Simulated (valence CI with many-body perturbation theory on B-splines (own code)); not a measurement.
# Questions on Cf XCIV

Level of theory: relativistic CI+MBPT: three valence electrons over a frozen Dirac-Fock core [He], a basis of 11 s, 11 p, 9 d, 7 f, 5 g, 2 h, 1 i functions for each j, with the one-electron correlation potential Σ1, the two-electron term Σ2, the three-electron term Σ3, Breit, model QED; selected CI, second order for the rest (own B-spline code, finite nucleus).

The last digits are not significant, and no measured levels were compared; by estimate large intervals hold to a few tenths of a per cent, small ones and those within an open d or f shell to about a per cent.

Levels are named by their leading jj configuration (3d3/2^4 stands for four electrons in 3d with j = 3/2), which in mixed levels can hold well under half, so a name can repeat and another be missing.

Rates and lifetimes use the calculated energies. Strong lines usually hold to 10 to 20 %, long lifetimes can be off by a factor of two.

Problem. What is the ground level?

Solution. (2s^2 2p1/2) J=1/2, composition 100 % 2s2.2p 2P°, g = 0.566.

Problem. What are the static dipole polarisabilities of the lowest levels?

Solution. (2s^2 2p1/2) J=1/2 3.33e-05 bohr³, of which the core gives 5.11e-08.

Problem. What is the ionisation energy?

Solution. 37107 eV; NIST lists 37100 ± 400 eV (theoretical).

Problem. Name the longest-lived excited levels whose lifetime is computed, and their main decay.

Solution. (2s 2p1/2 2p3/2) J=5/2 at 5966 eV lives 27.4 ps, mostly by E2 to (2s 2p1/2^2) J=1/2.

Problem. How well does LS coupling describe the low levels?

Solution. Among the lowest 20 levels the leading LS term, summed over configurations, holds 76 % on average. For single configurations the figures are 75 % in LS and 100 % in jj coupling. Terms mix most in the J = 1/2 level at 455 eV, where the leading one holds 46 %.

Problem. Where does the other parity begin?

Solution. At (2s 2p1/2^2) J=1/2, 455 eV.

Problem. Among levels below 29703 eV, which E1 lines absorb most strongly from the ground level?

Solution. to (2s^2 3d3/2) J=3/2 at 0.05357 nm, f = 0.466; to (2s 2p1/2 2p3/2) J=3/2 at 0.2038 nm, f = 0.300; to (2s 2p1/2 3p1/2) J=3/2 at 0.05708 nm, f = 0.186.

Time and hardware: the run behind this took 2.3 min on one thread of Arm Neoverse V1. The host was shared with other jobs, which can slow a run.
